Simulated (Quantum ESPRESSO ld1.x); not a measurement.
Results of a calculation; reference values are marked as such.
Problem. All-electron atom: Fm3+ in [Rn] 5f9.25 7s1.75 (fractional occupations, a model configuration). Level of theory: scalar-relativistic Kohn-Sham, LDA (Slater exchange, VWN5 correlation), spin-unpolarised, spherical densities, point nucleus (ld1.x of Quantum ESPRESSO 7.5). Some entries of the table are withheld. Estimate them.

orbital  occ.  eigenvalue (Ry)  r(max) (bohr)  <r> (bohr)
1s          2         -10505.5            (1)         (2)
2s          2         -2032.67        0.04217     0.05023
2p          6         -1630.58        0.03709     0.04812
3s          2         -528.920         0.1202      0.1300
3p          6         -419.581         0.1254         (3)
3d         10         -337.584         0.1029      0.1247
4s          2         -143.432         0.2666      0.2791
4p          6         -107.894         0.2896      0.3049
4d         10         -76.6799         0.2920      0.3150
4f         14         -45.0940         0.2494      0.3047
5s          2         -35.5566            (4)      0.5651
5p          6         -24.1052         0.6076      0.6415
5d         10         -13.3553         0.6765      0.7381
6s          2         -7.40025          1.121       1.211
6p          6         -4.55807          1.346       1.492
5f       9.25         -3.47956            (5)       1.007
7s       1.75         -2.09600          2.544       2.752

Solution. 
(1) 1s r(max) (bohr): 0.006893
(2) 1s <r> (bohr): 0.01197
(3) 3p <r> (bohr): 0.1364
(4) 5s r(max) (bohr): 0.5417
(5) 5f r(max) (bohr): 0.8096

The calculation behind this took 0.79 s on one thread (processor not recorded).
